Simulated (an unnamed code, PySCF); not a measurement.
C3H5GeNO, SMILES C=[CH][Ge@H]1[O]C=[N]1. Atoms are numbered in the order given.

```xyz
11

C     -2.4122    -0.5684    -0.1867
C     -1.7228     0.5627    -0.0059
Ge     0.1655     0.4833     0.3288
N      1.3849     0.1344    -1.0659
C      1.4377    -1.0530    -0.5805
O      0.6808    -1.3294     0.5010
H     -1.9202    -1.5465    -0.1563
H     -3.4931    -0.5616    -0.3645
H     -2.2321     1.5329    -0.0270
H      0.6630     1.3556     1.4907
H      2.0538    -1.8795    -0.9719
```

Geometry optimised at PBE0-D3(BJ)/def2-SVP. The structure was generated by enumeration; whether it is a known compound was not checked. Other conformers were not sampled.

Two levels are set side by side: PBE-D3(BJ)/def2-SVP (unnamed code) and PBE0-D3(BJ)/def2-SVP (unnamed code). Each level has its own optimised geometry; the coordinates shown are those of the second. Frequencies come from the Hessian of PySCF at each geometry. Differences are taken from unrounded values.

```tsv
quantity	PBE0-D3(BJ)
mean bond length (Å)	1.482
bond C1–C2 (Å)	1.337
bond C2–Ge3 (Å)	1.919
bond Ge3–N4 (Å)	1.885
bond Ge3–C5 (Å)	2.192
bond Ge3–O6 (Å)	1.892
bond N4–C5 (Å)	1.284
bond C5–O6 (Å)	1.349
bond C1–H7 (Å)	1.095
bond C1–H8 (Å)	1.095
bond C2–H9 (Å)	1.096
bond Ge3–H10 (Å)	1.536
bond C5–H11 (Å)	1.103
highest harmonic wavenumber (cm⁻¹)	3250
mean harmonic wavenumber (cm⁻¹)	1221
zero-point energy (kcal/mol)	47.12
```

**Question.** What does PBE-D3(BJ) give, and how far is it from PBE0-D3(BJ)? (The exact figures need the calculation; the answer reports its results.)

**Answer.** 
```tsv
quantity	PBE-D3(BJ)	PBE-D3(BJ) minus PBE0-D3(BJ)
mean bond length (Å)	1.497	0.016
bond C1–C2 (Å)	1.347	0.010
bond C2–Ge3 (Å)	1.934	0.015
bond Ge3–N4 (Å)	1.912	0.027
bond Ge3–C5 (Å)	2.214	0.022
bond Ge3–O6 (Å)	1.927	0.034
bond N4–C5 (Å)	1.299	0.015
bond C5–O6 (Å)	1.362	0.014
bond C1–H7 (Å)	1.103	0.008
bond C1–H8 (Å)	1.104	0.008
bond C2–H9 (Å)	1.104	0.008
bond Ge3–H10 (Å)	1.552	0.016
bond C5–H11 (Å)	1.112	0.009
highest harmonic wavenumber (cm⁻¹)	3155	-95
mean harmonic wavenumber (cm⁻¹)	1171	-50
zero-point energy (kcal/mol)	45.19	-1.93
```

GGA bonds tend to be longer and softer than those of functionals with exact exchange. Differences between two approximate levels are no errors against the true value.
